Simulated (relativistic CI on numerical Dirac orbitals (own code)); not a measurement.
## Sensitivity of the levels of Rg XIV to α and to the nuclear radius

Method of calculation: Dirac-Coulomb-Breit CI, KLI orbitals optimised for each configuration, derivatives by finite differences, unscaled Slater integrals, QED left out (own radial code, finite nucleus).

Configuration list (outside the closed core [Xe] 4f14 5d10): 5f¹²6s²6p⁶, 5f¹⁴6s²6p⁴, 5f¹³6s²6p⁵, 5f¹⁴6p⁶, 5f¹³6s6p⁶, 5f¹⁴6s6p⁵, 5f¹³6s²6p⁴6d, 5f¹³6s²6p⁴7s. Levels of other configurations are missing.

With x = (α/α₀)² − 1 an excitation energy changes as ω = ω₀ + qx; K = 2q/ω₀ is the relative enhancement. Terms are leading LS components, so labels can repeat. The field-shift factor is F = δν/δ⟨r²⟩ for the transition from the lowest level.

Lowest level 5f¹⁴6s²6p⁴ ³P2.

```tsv
Level	ω₀ (cm⁻¹)	q (cm⁻¹)	F (GHz/fm²)
5f¹⁴6s²6p⁴ ¹S0	28603	4917	-26.1
5f¹³6s²6p⁵ ³F4	226180	-226400	198
5f¹³6s²6p⁵ ¹F3	227135	-227200	198
5f¹³6s²6p⁵ ³G5	230974	-229100	200
5f¹³6s²6p⁵ ¹D2	247017	-219300	189
5f¹³6s²6p⁵ ³F3	269748	-189100	227
5f¹³6s²6p⁵ ³F2	278126	-185600	222
5f¹³6s²6p⁵ ³G4	286222	-188500	228
5f¹³6s²6p⁵ ³D1	288963	-188200	229
5f¹⁴6s²6p⁴ ³P1	391624	745500	-1410
5f¹⁴6s²6p⁴ ¹D2	406475	728100	-1380
5f¹²6s²6p⁶ ³H6	472030	-461000	403
5f¹²6s²6p⁶ ³F4	478254	-461700	402
```

At this charge transitions that keep the count of f electrons are usually good to a few per cent. Levels and lines within the n = 5 or 6 shells can be off by up to 10 % or somewhat more, and those that change n by about 2 %, since core polarisation is missing. Levels that differ in their count of f electrons can be misplaced by several ten thousand cm⁻¹, since the correlation energy of f electrons is missing or only estimated; rates across such gaps can be off by orders of magnitude.

Question: Which transition from the lowest level has the largest |K|?

Answer: 5f¹⁴6s²6p⁴ ³P1 at 391624 cm⁻¹, K = 3.81.
